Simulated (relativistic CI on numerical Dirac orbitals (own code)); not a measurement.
**Calculated levels, Fr53+**

Computed by Dirac-Coulomb-Breit CI, KLI orbitals optimised for each configuration, model QED, unscaled Slater integrals (own radial code, finite nucleus).

Configuration list (outside the closed core [Ar] 3d10): 4s²4p⁴, 4s4p⁵, 4s²4p³4d, 4p⁶, 4s²4p³4f, 4s4p⁴4d, 4s4p⁴4f, 4s²4p²4d4f, 4p⁵4d, 4s4p³4d², 4p⁵4f, 4p⁴4d², 4p³4d³, 4p³4d²4f. Double excitations out of closed p, d and f shells are left out; levels of such configurations are missing from the list, as are those of other unlisted configurations, and high levels can miss mixing partners.

The lowest level is 4s²4p⁴ ³P2, with 68 % of that term; Hund's rules for 4s²4p⁴ give ³P with J = 2, in agreement.

```csv
No.,Configuration,Term,J,E (10³ cm⁻¹),%,Next component (%),Lifetime (s)
1,4s²4p⁴,³P,2,0.0,68,32 ¹D,
2,4s²4p⁴,¹S,0,103.3,64,36 ³P,6.47e-02
3,4p³(2P°)4d,³D°,2,1604.3,32,30 ³F°,4.29e-11
4,4p³(2P°)4d,³P°,0,1634.0,62,26 ⁵D°,4.05e-01
5,4p³(2P°)4d,³D°,1,1643.1,33,28 ³P°,1.73e-11
6,4p³(2P°)4d,³F°,3,1647.2,28,21 ³G°,2.75e-10
7,4s²4p⁴,³P,1,1801.1,99,,8.29e-09
8,4s²4p⁴,¹D,2,1846.9,68,31 ³P,1.55e-08
9,4p³(2P°)4d,³F°,4,2001.5,50,26 ⁵D°,1.85e-06
10,4p³(2D°)4d,³D°,2,2041.2,34,29 ³P°,3.14e-12
11,4p³(2P°)4d,³D°,3,2155.6,42,20 ¹F°,9.35e-13
12,4p³(4S°)4d,³D°,1,2193.3,35,30 ³P°,1.44e-12
13,4s4p⁵,³P°,2,2904.4,91,3 4s²4p³4d ³P°,8.84e-13
14,4s4p⁵,¹P°,1,3036.5,51,34 ³P°,4.99e-13
15,4p³(2D°)4d,³F°,2,3353.9,44,29 ⁵D°,6.22e-11
16,4p³(2D°)4d,³D°,1,3354.3,45,42 ⁵D°,4.90e-12
17,4p³(4S°)4d,⁵D°,0,3359.9,53,25 ¹S°,2.31e-11
18,4p³(2D°)4d,³G°,3,3394.8,33,30 ³F°,1.74e-11
19,4p³(2D°)4d,³G°,4,3436.3,50,37 ¹G°,4.30e-08
20,4p³(2P°)4d,³F°,2,3503.1,67,22 ¹D°,3.91e-12
21,4p³(2D°)4d,³D°,3,3590.7,42,23 ¹F°,2.04e-13
22,4p³(2D°)4d,³P°,2,3606.2,33,29 ³D°,1.74e-13
23,4p³(2D°)4d,³S°,1,3622.5,37,34 ³P°,1.50e-13
24,4s²4p⁴,³P,0,3688.3,64,35 ¹S,1.86e-09
25,4p³(2P°)4d,³D°,1,3704.6,44,35 ¹P°,1.73e-13
26,4p³(2D°)4d,³D°,3,3731.9,53,24 ⁵D°,2.00e-11
27,4p³(4S°)4d,⁵D°,4,3735.6,52,22 ³G°,1.06e-08
28,4p³(2D°)4d,³F°,4,3795.5,70,28 ¹G°,3.97e-08
29,4p³(4S°)4d,³D°,1,3814.4,42,26 ¹P°,3.39e-12
30,4p³(2D°)4d,³G°,5,3814.5,99,,4.24e-08
```

Energies count from the lowest computed level; ° marks odd parity; lifetimes are radiative, by E1, M1, E2, M2, E3 decay to levels of this space only. Percentages are summed over parent terms; the parents shown are those of the largest component, closed shells are left out there.

The mean weight of the leading LS term, summed over parents, in these 30 levels is 53 %, and that of the leading jj configuration (from the same eigenvectors) 97 %, so jj coupling describes them better and the LS labels are nominal.

At this charge energies of transitions that change n are usually good to better than 1 %, and those within a shell (Δn = 0) to a few per cent.

LS names give the leading component of a level, which can be under half, so a name can repeat, a term be missing and a line seem to break the LS rules.

The calculation behind this took 4.3 s (wall time) on one thread of Arm Neoverse N1. The host was shared with other jobs.
